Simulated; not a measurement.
Reaction (ligand exchange at the Al–C bond): `B[CH2][Al]([CH3])[CH3]` + NH₃ → `[CH3][Al]([CH3])[NH2]` + `BC`

Program: an electronic-structure code. Geometries: PBE0-D4/def2-TZVP. ΔE: electronic, gas phase. CCSD(T)/CBS adds triple-zeta CCSD(T) − MP2 to the extrapolated MP2 energy (def2 sets, frozen cores). This one scheme is used for every species. One conformer a species, not always the lowest.

`B[CH2][Al]([CH3])[CH3]`:

Cartesian coordinates in Å:
```
B -0.181 -1.971 1.177
C -1.198 -1.104 0.492
Al -0.027 0.354 -0.227
C 0.045 2.029 0.767
C 0.900 0.083 -1.920
H 0.423 -2.812 0.567
H 0.129 -1.770 2.321
H -1.904 -0.547 1.114
H -1.646 -1.482 -0.433
H -0.878 2.602 0.618
H 0.130 1.853 1.844
H 0.874 2.671 0.459
H 0.543 -0.794 -2.466
H 1.970 -0.068 -1.734
H 0.820 0.954 -2.578
```

NH₃:

```xyz
4

N     0.130   -0.245   -0.051
H     0.558    0.521   -0.557
H    -0.844   -0.274   -0.324
H     0.156   -0.003    0.932
```

`[CH3][Al]([CH3])[NH2]`:

Cartesian coordinates in Å:
```
C 0.048 -1.621 -0.949
Al 0.158 0.045 0.065
C -1.386 1.183 0.440
N 1.744 0.561 0.670
H 1.025 -2.082 -1.112
H -0.580 -2.354 -0.433
H -0.411 -1.459 -1.931
H -1.577 1.867 -0.394
H -1.243 1.800 1.332
H -2.300 0.599 0.580
H 1.914 1.395 1.209
H 2.608 0.065 0.522
```

`BC`:

Cartesian coordinates in Å:
```
B 0.599 -0.520 0.379
C -0.407 0.403 -0.351
H 0.543 -1.711 0.256
H 1.413 -0.069 1.134
H -0.828 -0.003 -1.272
H -1.251 0.472 0.360
H -0.068 1.429 -0.506
```

```json
{"level": "SCS-MP2/def2-TZVPP", "ΔE (kJ/mol)": "-61.4"}
{"level": "CCSD(T)/def2-TZVPP", "ΔE (kJ/mol)": "-56.1"}
```

(1) What does CCSD(T)/CBS give? (Best estimate.)

Largest T1 diagnostic among the species: 0.011.

## Answers

(1) The calculation gave: -55.9 kJ/mol. The listed levels differ from it by -5.5, -0.2 kJ/mol.

From PBE to PBE0 (25 % exact exchange), in def2-TZVPP and without D4, ΔE moves by −3.8 kJ/mol. The D4 term adds +4.9 kJ/mol with B3LYP and +3.0 kJ/mol with PBE0; it sums over pairs of atoms, weighted by their polarisabilities, and B3LYP, whose exchange is more repulsive, gets the larger term. In def2-TZVPP, CCSD(T) changes the Hartree–Fock value by +24.0 kJ/mol (the triples alone add +4.5 kJ/mol) and MP2 changes it by +24.2 kJ/mol.

B3LYP here is the variant with VWN-RPA as its local correlation; programs differ in this.

CCSD(T)/CBS has its own doubt, a few kJ/mol and more with outer-core shells, so smaller differences from it don't rank the levels.

Wall-clock times of runs on species here (4 to 15 atoms): PBE0-D4/def2-TZVPP single point (4 runs), 0.46 to 4.1 s each; PBE0-D4/def2-TZVP relaxation (4 runs), 2.4 s to 1.9 min each; PBE0-D4/def2-TZVP vibrational analysis (3 runs), 7.5 s to 1.9 min each; CCSD(T)/def2-TZVPP single point (4 runs), 1.6 s to 16 min each. They ran on 2 to 4 threads of AMD EPYC 7R13 or Arm Neoverse V1 (where recorded). Some hosts were shared, and the program was a development build.
